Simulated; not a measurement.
Species: GeI2, charge 0, triplet. GeI2 (SMILES [I][Ge][I], triplet).
B3LYP-D3(BJ)/def2-TZVP minimum from the program:
```xyz
3

Ge    -0.0143    -0.0191     0.9723
I      1.1756    -1.8912    -0.3136
I     -1.1670     1.9027    -0.2734
```
Charge 0, spin multiplicity 3.

Property: atomisation energy (electronic, to ground-state atoms), in kcal/mol. UHF or UKS for unpaired electrons; spin-orbit terms are left out. Correlated methods leave the cores frozen (noble-gas shells, and filled d and f shells in the p block). Past Kr the def2 sets carry scalar-relativistic core potentials. CBS(X,Y): correlation extrapolated as X^-3, Hartree-Fock from the larger set. A bracket is a step between two methods taken in the basis named. Spin-orbit terms, left out, reach several kcal/mol for Br and I, and more for heavier atoms. The UHF reference of GeI2 ([I][Ge][I], triplet) is spin-contaminated (<S^2> up to 0.03 over the pure value in the sets run). The triplet is an excited state of GeI2, whose ground state is a singlet, so these energies are lower than those of the ground-state molecule. The state is the lowest solution found for the triplet.

CCSD(T)/CBS(def2-TZVPP,def2-QZVPP) + [CCSDT(Q) - CCSD(T)]/def2-SVP gives 97.3 kcal/mol.

Task: How far off this value is PBE/def2-TZVPD, in which direction, and how far these levels: r2SCAN/def2-TZVPD, PBE0/def2-TZVPD, wB97M-V/def2-TZVPD, B2PLYP/def2-TZVPD, CCSD(T)/CBS(def2-TZVPP,def2-QZVPP)?

Result: PBE gives 105.7 kcal/mol, 8.4 kcal/mol above it. Differences of the others: r2SCAN/def2-TZVPD 7.2; PBE0/def2-TZVPD 2.8; wB97M-V/def2-TZVPD -6.4; B2PLYP/def2-TZVPD -5.0; CCSD(T)/CBS(def2-TZVPP,def2-QZVPP) -0.7 kcal/mol.
